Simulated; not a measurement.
Program: an electronic-structure code. Geometries: PBE0-D4/def2-TZVP. ΔE: electronic, gas phase. CCSD(T)/CBS adds triple-zeta CCSD(T) − MP2 to the extrapolated MP2 energy (def2 sets, frozen cores). This one scheme is used for every species. Each species was taken in one conformer, which may not be the lowest.

Reaction (redistribution): `B[O][AlH][NH2]` + `BNC` → `C[NH][AlH][NH2]` + `BOB`

`B[O][AlH][NH2]`:

```xyz
9

B     0.959   -0.958   -1.695
O     0.636   -0.360   -0.551
Al    0.245    0.402    0.902
N    -1.443    0.789    1.206
H     0.976   -2.161   -1.758
H     1.231   -0.290   -2.662
H     1.381    0.742    1.932
H    -2.210    0.595    0.583
H    -1.775    1.242    2.042
```

`BNC`:

Z-matrix (Å, degrees):
```
C
N 1 1.444
H 1 1.090 2 109.0
H 1 1.094 2 111.6 3 119.5
H 1 1.094 2 111.6 3 -119.5
B 2 1.383 1 126.9 3 0.1
H 2 1.008 1 113.9 3 -179.9
H 6 1.197 2 118.8 1 180.0
H 6 1.199 2 118.9 1 -0.0
```

`C[NH][AlH][NH2]`:

Z-matrix (Å, degrees):
```
C
N 1 1.445
H 1 1.097 2 112.6
H 1 1.097 2 112.6 3 121.8
H 1 1.093 2 110.2 3 -119.1
Al 2 1.771 1 129.3 3 118.4
H 2 1.009 1 112.0 3 -61.4
N 6 1.770 2 120.2 1 0.0
H 6 1.580 2 119.6 1 179.9
H 8 1.007 6 123.3 2 179.8
H 8 1.006 6 126.7 2 -0.2
```

`BOB`:

```xyz
7

B     1.103    0.324   -0.378
O     0.303   -0.528    0.327
B    -1.054   -0.410    0.431
H     0.615    1.252   -0.960
H     2.278    0.100   -0.381
H    -1.629   -1.231    1.082
H    -1.615    0.494   -0.122
```

```
          species  CCSD(T)/CBS(def2) energy (Eh)
 `B[O][AlH][NH2]`                     -399.81950
            `BNC`                     -121.18426
`C[NH][AlH][NH2]`                     -393.74880
            `BOB`                     -127.21702
```

(1) Work out ΔE.

Largest T1 diagnostic among the species: 0.013.

Answers

(1) ΔE = (-393.74880) + (-127.21702) − (-399.81950) − (-121.18426) = 0.03794 Eh = +99.6 kJ/mol.

From PBE to PBE0 (25 % exact exchange), in def2-TZVPP and without D4, ΔE moves by −3.6 kJ/mol. In def2-TZVPP, CCSD(T) changes the Hartree–Fock value by +7.3 kJ/mol (the triples alone add +0.9 kJ/mol) and MP2 changes it by +7.3 kJ/mol.

Wall-clock times of runs on species here (7 to 11 atoms): PBE0-D4/def2-TZVPP single point (4 runs), 0.85 to 5.5 s each; PBE0-D4/def2-TZVP relaxation (4 runs), 4.7 to 36 s each; CCSD(T)/def2-TZVPP single point (4 runs), 5.5 s to 6.9 min each; PBE0-D4/def2-TZVP vibrational analysis (4 runs), 24 s to 3.1 min each. They ran on 2 to 4 threads of various Arm Neoverse and Intel Xeon processors. The hosts were shared, and the program was a development build.
